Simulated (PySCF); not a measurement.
Work out the structure from these simulated measurements.

Elements present: C, H, N and O. Monoisotopic mass: 111.0684 u.

| Quantity | Value |
| --- | --- |
| 13C NMR | chemical shifts (computed TMS as zero) by class: 209.8 (1 C), 119.4 (1 C), 42.0 (1 C), 31.6 (1 C), 21.0 (2 C) ppm [GIAO PBE0/pcSseg-1] |
| UV, strongest line | among the 6 lowest singlet transitions: S6 at 7.51 eV (165 nm, f = 0.036) [TDDFT PBE0/def2-SVPD] |
| Rotational structure | rotational constants A, B, C: 2.976, 1.365, 1.270 GHz [GFN2-xTB] |
| Triplet | lowest triplet excitation (Tamm–Dancoff): 3.81 eV [TDA PBE0/def2-SVPD] |
| NMR, other nuclei | isotropic shieldings of nuclei other than C and H, by class: -39 (1 N), -328 (1 O) ppm [GIAO PBE0/pcSseg-1] |
| 1H NMR | chemical shifts (computed TMS as zero) by class: 3.27 (2 H), 3.25 (1 H), 1.20 (6 H) ppm [GIAO PBE0/pcSseg-1] |
| UV, first state | lowest singlet excitation: 4.41 eV (281 nm, f = 0.001) [TDDFT PBE0/def2-SVPD] |
| Polarisability | 76.4 au [PBE0/def2-SVPD] |

Gas-phase values; electronic properties from PySCF, density fitting. Levels stand in brackets. NMR shifts are as computed; neighbouring signals can stand in another order in a measured spectrum. The structure is a single GFN2-xTB conformer in the gas phase; no vibrational or solvent corrections. NMR values are class means; diastereotopic atoms form classes of their own.

Problem. Which formula fits the mass and the elements?

Solution. C6H9NO (calculated 111.0684). No other formula that holds each of these elements comes within 0.0003 u with a fitting electron parity and a possible valence count.

Problem. Give a SMILES that accounts for the data.

Solution. Numbering: `[CH3:1][CH:2]([CH3:3])[C:4](=[O:5])[CH2:6][C:7]#[N:8]`. Its formula, C6H9NO, gives 3 degrees of unsaturation: 0 rings and 3 π bonds in the structure found. 6 carbons fall into 5 classes; from least to most shielded: ketone carbonyl carbon [C4] (209.8 ppm), nitrile carbon [C7] (119.4 ppm), sp3 carbon next to a carbonyl [C2] (42.0 ppm), sp3 carbon next to a carbonyl [C6] (31.6 ppm), methyl carbon [C1/C3] (21.0 ppm, 2 C, up to 3.3 ppm apart in this geometry). Hydrogen classes from least to most shielded: 2 H on an sp3 carbon next to a carbonyl, C6 (3.27 ppm, a mean of values up to 0.6 ppm apart in this geometry), 1 H on an sp3 carbon next to a carbonyl, C2 (3.25 ppm), 6 H on 2 methyl carbons, C1/C3 (1.20 ppm, a mean of values up to 0.8 ppm apart in this geometry). The other shieldings belong to: -39 ppm, nitrile nitrogen [N8]; -328 ppm, ketone oxygen [O5]. S1 is mainly HOMO→LUMO (weight 0.97); the largest Löwdin shares of the orbital it empties are 0.52 on the ketone oxygen, 0.12 on the ketone carbonyl carbon, 0.11 on an sp3 carbon next to a carbonyl and 0.10 on an sp3 carbon next to a carbonyl, of the orbital it fills 0.37 on the ketone carbonyl carbon, 0.32 on the ketone oxygen, 0.07 on an sp3 carbon next to a carbonyl and 0.04 on an sp3 carbon next to a carbonyl. The optimised geometry has point group C1 and is an asymmetric top. Structure: `CC(C(CC#N)=O)C`. Computed isomers that give other values at the same levels: `C=CC(=C)CC(N)=O` (rotational constant A: 2.837 GHz; this holds for the one conformer computed); `CCOC/C=C\C#N` (13C chemical shifts (computed TMS as zero) by class: 167.8 (1 C), 120.0 (1 C), 107.7 (1 C), 74.8 (1 C), 70.3 (1 C), 18.0 (1 C) ppm); `C=N[C@@]12CCC[C@@H]1O2` (rotational constant A: 4.745 GHz; this holds for the one conformer computed). The assignments are read from this structure; whether some other isomer fits the data as well wasn't checked.

Shape of the structure used: `[CH3:1][CH:2]([CH3:3])[C:4](=[O:5])[CH2:6][C:7]#[N:8]`: C1–C2–C4–O5 -89°, C2–C4–C6–C7 64°.

Time and hardware: 5 timed runs behind this (inputs of 17 atoms) needed 20 s to 2.5 min of wall time each (median 48 s), on one thread of various Arm Neoverse and Intel Xeon processors (where recorded). Of these: TDDFT PBE0/def2-SVPD, 33 s; PBE0/pcSseg-1 NMR shielding (2 runs), 20 to 48 s each. Each time covers all that its run computed. Some hosts were shared with other jobs.
